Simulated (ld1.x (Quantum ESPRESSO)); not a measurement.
# Scattering properties, TM potential for Fr

```
Element                 : francium
Generator               : ld1.x (Quantum ESPRESSO) 7.5
Type                    : norm-conserving Troullier–Martins (Kleinman–Bylander form)
Functional              : LDA (PZ)
Relativity              : fully relativistic
Frozen core             : [Xe] 4f14 5d10
Valence charge          : 9
Reference configuration : 6s2 6p6 6d0 7s0.75 7p0 (charge +0.25)
Partial waves           : 6s (bound): rc 2.70 bohr; 6p (bound): rc 2.70 bohr; 6d (bound, empty): rc 4.20 bohr
Local potential         : the d channel
Core correction         : none
```

Open shells are filled in proportion to 2j + 1 (rel_dist='average').

Occupied shells without a wave of their own: 7s. They enter only through the test configuration that unscreens the potential.

The phase is arctan(r·u′/u) with u = r·R(r), unwrapped; energies in Ry, scanned from -4 to 5 Ry. A pole is an energy at which the radial function vanishes at the test radius. The pseudo phase is shifted by a multiple of π to meet the all-electron one at the reference energy, and phase errors are pseudo minus all-electron; the curves can meet again beyond the range given. Levels narrower than the energy grid can be missing from the lists of poles.

**Question.** For each channel, where are the poles, and over which energies does the pseudopotential scatter like the atom?

**Answer.**

```
channel  radius (bohr)  reference energy (Ry)  poles, all-electron      poles, pseudo  unbroken range about the reference energy with phases within 0.05 rad  phase error 1 Ry above the reference energy (rad)
      s           4.55                  -2.18    -2.18, 0.57, 3.76  -2.18, 0.37, 2.50                                                             below -0.5                                             -0.001
   p1/2           4.55                  -1.25    -1.22, 1.11, 4.45  -1.22, 1.11, 4.21                                                              below 2.2                                             -0.000
   p3/2           4.55                  -0.91    -0.85, 1.44, 4.94  -0.85, 1.34, 4.11                                                              below 0.2                                             -0.029
   d3/2           4.55                  -0.09           0.31, 2.65         0.34, 2.56                                       not even at the reference energy                                             +0.022
   d5/2           4.55                  -0.08           0.36, 2.73         0.34, 2.56                                       not even at the reference energy                                             -0.037
```

The potential misses its own reference levels by up to 0.3 eV.

Phases in the s channel:

| E (Ry) | all-electron | pseudo |
| --- | --- | --- |
| -4.00 | 1.454 | 1.454 |
| -3.76 | 1.450 | 1.450 |
| -3.52 | 1.445 | 1.445 |
| -3.28 | 1.439 | 1.439 |
| -3.04 | 1.433 | 1.433 |
| -2.80 | 1.425 | 1.425 |
| -2.56 | 1.416 | 1.416 |
| -2.32 | 1.399 | 1.399 |
| -2.08 | -1.729 | -1.729 |
| -1.84 | -1.753 | -1.753 |
| -1.60 | -1.773 | -1.774 |
| -1.36 | -1.800 | -1.800 |
| -1.12 | -1.838 | -1.839 |
| -0.88 | -1.900 | -1.905 |
| -0.64 | -2.026 | -2.044 |
| -0.40 | -2.406 | -2.531 |
| -0.16 | -3.768 | -4.053 |
| 0.08 | -4.436 | -4.541 |
| 0.32 | -4.620 | -4.693 |
| 0.56 | -4.709 | -4.784 |
| 0.80 | -4.771 | -4.873 |
| 1.04 | -4.828 | -5.020 |
| 1.28 | -4.896 | -5.538 |
| 1.52 | -5.007 | -7.213 |
| 1.76 | -5.276 | -7.623 |
| 2.00 | -6.349 | -7.744 |
| 2.24 | -7.356 | -7.807 |
| 2.48 | -7.605 | -7.851 |
| 2.72 | -7.704 | -7.888 |
| 2.96 | -7.760 | -7.927 |
| 3.20 | -7.797 | -7.976 |
| 3.44 | -7.824 | -8.054 |
| 3.68 | -7.847 | -8.239 |
| 3.92 | -7.867 | -9.152 |
| 4.16 | -7.888 | -10.514 |
| 4.40 | -7.909 | -10.769 |
| 4.64 | -7.933 | -10.859 |
| 4.88 | -7.964 | -10.907 |

Run time: the calculation behind this took 2 s of wall time on one thread (processor not recorded).
